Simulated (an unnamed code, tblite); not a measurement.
Removing and adding an electron: Ag(CO)(vinyl) (C3H3AgO). The state is a singlet with charge 0. Geometry: r2SCAN-D4/def2-SVP. The unnamed code, gas phase; energy differences of separate SCF runs; the oxidised species was run as a doublet alone; the reduced species was run as a doublet alone.

```xyz
8

Ag   -0.921    0.404   -0.582
C    -2.396    1.668   -1.091
O    -3.226    2.394   -1.359
C     0.584   -0.872   -0.040
C     1.491   -0.649    0.931
H     0.688   -1.833   -0.570
H     1.502    0.267    1.536
H     2.279   -1.378    1.177
```

In the def2 sets Ag takes a core potential; there is no spin–orbit coupling. The xTB rows come from tblite.

```json
{"level": "GFN1-xTB", "−HOMO (eV)": "9.89", "vertical IE (eV)": "13.29", "−LUMO (eV)": "8.83", "vertical EA (eV)": "5.27", "HOMO–LUMO gap (eV)": "1.06", "IE − EA (eV)": "8.01", "remarks": "–"}
{"level": "GFN2-xTB", "−HOMO (eV)": "9.63", "vertical IE (eV)": "12.52", "−LUMO (eV)": "8.49", "vertical EA (eV)": "4.86", "HOMO–LUMO gap (eV)": "1.14", "IE − EA (eV)": "7.66", "remarks": "–"}
{"level": "PBE-D4/def2-TZVP", "−HOMO (eV)": "5.55", "vertical IE (eV)": "8.50", "−LUMO (eV)": "3.26", "vertical EA (eV)": "–", "HOMO–LUMO gap (eV)": "2.30", "IE − EA (eV)": "–", "remarks": "–"}
{"level": "PBE-D4/def2-TZVPD", "−HOMO (eV)": "5.57", "vertical IE (eV)": "–", "−LUMO (eV)": "3.28", "vertical EA (eV)": "0.40", "HOMO–LUMO gap (eV)": "2.29", "IE − EA (eV)": "–", "remarks": "HOMO above zero (-1 doublet)"}
{"level": "r2SCAN-D4/def2-TZVP", "−HOMO (eV)": "5.69", "vertical IE (eV)": "8.45", "−LUMO (eV)": "3.10", "vertical EA (eV)": "–", "HOMO–LUMO gap (eV)": "2.59", "IE − EA (eV)": "–", "remarks": "–"}
{"level": "r2SCAN-D4/def2-TZVPD", "−HOMO (eV)": "5.71", "vertical IE (eV)": "–", "−LUMO (eV)": "3.12", "vertical EA (eV)": "0.43", "HOMO–LUMO gap (eV)": "2.59", "IE − EA (eV)": "–", "remarks": "HOMO above zero (-1 doublet)"}
{"level": "PBE0-D4/def2-TZVP", "−HOMO (eV)": "6.52", "vertical IE (eV)": "8.45", "−LUMO (eV)": "2.32", "vertical EA (eV)": "–", "HOMO–LUMO gap (eV)": "4.20", "IE − EA (eV)": "–", "remarks": "–"}
{"level": "PBE0-D4/def2-TZVPD", "−HOMO (eV)": "6.53", "vertical IE (eV)": "–", "−LUMO (eV)": "2.34", "vertical EA (eV)": "0.38", "HOMO–LUMO gap (eV)": "4.19", "IE − EA (eV)": "–", "remarks": "HOMO above zero (-1 doublet)"}
```

   A HOMO above zero means that the electron is unbound at that level or that self-interaction error raises the level; the energy of removing that electron tells which. Raw xTB energy differences between charge states are shifted by several eV; the methods need an empirical correction for them.

Wall time of the runs with 8 atoms in the input: PBE-D4/def2-TZVP single point in the unnamed code (2 runs), 1.2 to 2.6 s each on 4 threads; PBE0-D4/def2-TZVP single point in the unnamed code (2 runs), 2.2 to 6.5 s each on 4 threads; r2SCAN-D4/def2-TZVP single point in the unnamed code (2 runs), 2.5 to 6.5 s each on 4 threads; PBE-D4/def2-TZVPD single point in the unnamed code (2 runs), 1.8 to 8 s each on 4 threads; PBE0-D4/def2-TZVPD single point in the unnamed code (2 runs), 2.1 to 10 s each on 4 threads; r2SCAN-D4/def2-TZVPD single point in the unnamed code (2 runs), 3.4 to 16 s each on 4 threads. They ran on Arm Neoverse V2. The hosts were shared, so the times are rough. The unnamed code was a development build.
